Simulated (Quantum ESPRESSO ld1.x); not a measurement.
The numbers below are computed, except where a source is named.
Mg VI, 7 electrons, occupied as [He] 2s2 2p3. Level of theory: Dirac Kohn-Sham, PW91, spin-unpolarised, spherical densities, point nucleus; open shells fill j = l - 1/2 first (ld1.x of Quantum ESPRESSO 7.5).

Spin-orbit splittings of the eigenvalues, e(l+1/2) - e(l-1/2), with zeta = 2 splitting/(2l+1) and mean radii in bohr:

| shell | occ. | splitting (eV) | zeta (eV) | <r> j=l-1/2 | <r> j=l+1/2 |
|---|---|---|---|---|---|
| 2p | 3 | 0.3990 | 0.2660 | 0.5741 | 0.5755 |
| 3p | 0 | 0.07538 | 0.05025 | 1.735 | 1.737 |

Run time: the calculation behind this took 0.67 s (wall time) on one thread of Intel Xeon at 2.6 GHz. The host was shared, so the time is rough.
